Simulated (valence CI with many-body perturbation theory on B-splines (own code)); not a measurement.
Results of a calculation; reference values are marked as such.
# From CI to CI+MBPT in Sg74+

Level of theory: configuration interaction combined with many-body perturbation theory (CI+MBPT): four valence electrons over a frozen Dirac-Fock core [Ar] 3d10, a basis of 11 s, 11 p, 9 d, 7 f, 5 g, 2 h, 1 i functions for each j, with the one-electron correlation potential Σ1, the two-electron term Σ2, the three-electron term Σ3, Breit, model QED; selected CI, second order for the rest (own B-spline code, finite nucleus).

No measured spectrum was set against this ion. As an estimate, large intervals hold to a few tenths of a per cent, small ones and those within an open d or f shell to about a per cent.

Each rung adds one term. CI alone is the Dirac-Coulomb CI over the frozen core; QED comes last and gives the full result, which names the levels. Energies are above (4s^2 4p1/2^2) J=0 on the same rung, in eV.

Levels are named by their leading jj configuration (3d3/2^4 stands for four electrons in 3d with j = 3/2), which in mixed levels can hold well under half, so a name can repeat and another be missing. Letters in brackets count levels of one name in rising energy.

```
                     Level  CI alone    + Σ1    + Σ2    + Σ3  + Breit    Full
    (4s^2 4p1/2 4p3/2) J=1     688.8   689.6   690.1   690.2    682.7   682.8
    (4s^2 4p1/2 4p3/2) J=2     695.7   696.5   697.0   697.0    689.3   689.4
    (4s 4p1/2^2 4p3/2) J=2     881.7   882.2   882.7   882.7    879.9   875.0
    (4s 4p1/2^2 4p3/2) J=1     905.3   905.8   905.6   905.7    902.7   898.0
    (4s^2 4p1/2 4d3/2) J=2     962.7   963.0   963.3   963.4    955.3   953.8
    (4s^2 4p1/2 4d3/2) J=1     996.8   997.1   996.0   996.0    988.3   986.7
    (4s^2 4p1/2 4d5/2) J=2    1111.4  1112.0  1111.6  1111.6   1101.7  1100.5
    (4s^2 4p1/2 4d5/2) J=3    1113.8  1114.4  1114.1  1114.1   1103.9  1102.7
    (4s 4p1/2^2 4d3/2) J=1    1157.3  1157.4  1157.5  1157.6   1154.7  1148.2
    (4s 4p1/2^2 4d3/2) J=2    1164.6  1164.6  1164.8  1164.8   1161.7  1155.3
    (4s 4p1/2^2 4d5/2) J=3    1301.9  1302.3  1301.9  1302.0   1296.6  1290.5
    (4s 4p1/2^2 4d5/2) J=2    1315.5  1315.8  1315.2  1315.2   1310.1  1304.0
        (4s^2 4p3/2^2) J=2    1388.9  1390.3  1391.3  1391.3   1376.6  1376.6
    (4s^2 4p1/2 4f5/2) J=3    1399.6  1400.1  1399.7  1399.6   1388.4  1386.9
        (4s^2 4p3/2^2) J=0    1405.2  1406.7  1407.5  1407.5   1392.8  1392.9
    (4s^2 4p1/2 4f5/2) J=2    1412.0  1412.5  1412.1  1412.0   1400.9  1399.5
    (4s^2 4p1/2 4f7/2) J=3    1448.6  1449.3  1448.8  1448.7   1436.6  1435.1
    (4s^2 4p1/2 4f7/2) J=4    1449.5  1450.2  1449.9  1449.8   1437.2  1435.8
(4s 4p1/2 4p3/2^2) J=2 [a]    1560.9  1562.1  1563.5  1563.6   1553.3  1548.6
    (4s 4p1/2 4p3/2^2) J=3    1576.4  1577.6  1578.6  1578.6   1568.2  1563.4
    (4s 4p1/2 4p3/2^2) J=0    1585.5  1586.7  1587.8  1587.8   1577.6  1573.0
    (4s 4p1/2^2 4f5/2) J=2    1593.2  1593.6  1593.2  1593.2   1586.3  1580.2
    (4s 4p1/2^2 4f5/2) J=3    1599.3  1599.5  1599.1  1599.0   1592.6  1586.2
(4s 4p1/2 4p3/2^2) J=1 [a]    1600.5  1601.8  1602.1  1602.2   1591.8  1587.1
(4s 4p1/2 4p3/2^2) J=2 [b]    1603.9  1605.0  1605.1  1605.1   1595.3  1590.3
(4s 4p1/2 4p3/2^2) J=1 [b]    1604.8  1606.0  1606.0  1606.0   1595.8  1591.0
    (4s 4p1/2^2 4f7/2) J=4    1641.0  1641.4  1641.0  1640.9   1633.3  1626.9
    (4s 4p1/2^2 4f7/2) J=3    1647.4  1647.8  1647.4  1647.2   1639.9  1633.5
    (4s^2 4p3/2 4d3/2) J=2    1680.4  1681.5  1681.1  1681.1   1666.0  1664.4
    (4s^2 4p3/2 4d3/2) J=3    1682.2  1683.3  1683.3  1683.3   1667.7  1666.3
    (4s^2 4p3/2 4d3/2) J=0    1683.1  1684.2  1684.0  1684.0   1669.1  1667.5
```

(1) How does the ionisation energy move along the ladder, and which term matters most?

## Answers

(1) CI alone 6475.5, + Σ1 6478.0, + Σ2 6478.9, + Σ3 6478.7, + Breit 6465.2, + QED 6464.0 eV. The largest step is Breit, -13.6 eV. NIST lists 6460 ± 90 eV (theoretical).

Time and hardware: the run behind this took 3 min (wall time) on one thread of Arm Neoverse V2. The host was shared with other jobs.
